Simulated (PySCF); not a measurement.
C$_{2}$H$_{8}$AlClS, singlet, geometry from GFN2-xTB (such geometries of metal compounds can be far from the true shape), with bond 5-3 at 1.8 times its length; CASCI(6,4)+NEVPT2/STO-3G in PySCF.

PySCF was given this input:
```python
from pyscf import gto, scf, mcscf, mrpt
import numpy

mol = gto.Mole()
mol.atom = '''
    Al    0.463160    0.451568    0.180985
    Cl    1.355285   -0.578084   -1.348758
    C     0.852518   -0.221348    2.031620
    H     0.853327   -1.312982    2.139732
    H    -0.331644    0.492434    3.433973
    H     1.862388    0.094183    2.314188
    C    -0.301103    2.257244   -0.178126
    H    -0.928440    2.631977    0.635097
    H    -0.913599    2.281719   -1.086867
    H     0.480677    3.008718   -0.327826
    S    -1.912950   -0.787072    0.083230
    H    -1.273745   -1.940599    0.245491
    H    -2.037471   -0.603387    1.392920
'''
mol.basis = 'sto-3g'
mol.charge = 0
mol.spin = 0
mol.verbose = 3
mol.build()

mf = scf.RHF(mol)
mf.kernel()
mc = mcscf.CASCI(mf, 4, 6)
mc.fix_spin_(ss=0.0)
mc.kernel()
occ = numpy.linalg.eigvalsh(mc.fcisolver.make_rdm1(mc.ci, mc.ncas, mc.nelecas))[::-1]
ss = mc.fcisolver.spin_square(mc.ci, mc.ncas, mc.nelecas)[0]
print('natural occupations', occ.round(4), ' <S^2>', round(ss, 4))
e2 = mrpt.NEVPT(mc).kernel()
print('E(NEVPT2) = %.10f' % (mc.e_tot + e2))
```

Q: What does PySCF print? Leave out banner, timings and long lists.

A: 
```
converged SCF energy = -1166.15054102471
CASCI E = -1166.21832470877  E(CI) = -5.30926710722179  S^2 = 0.0000000
natural occupations [2.     1.9999 1.7679 0.2322]  <S^2> 0.0

WARN: Active orbitals [0] (occs = [2.]) are canonicalized with core orbitals

Sr    (-1)',   E = -0.00728294583568
Si    (+1)',   E = -0.00689736181992
Sijrs (0)  ,   E = -0.11947001576034
Sijr  (+1) ,   E = -0.00430589532503
Srsi  (-1) ,   E = -0.02805270669054
Srs   (-2) ,   E = -0.00528616779231
Sij   (+2) ,   E = -0.00036041191542
Sir   (0)' ,   E = -0.00766250278356
Nevpt2 Energy = -0.179318007922801
E(NEVPT2) = -1166.3976427167
```
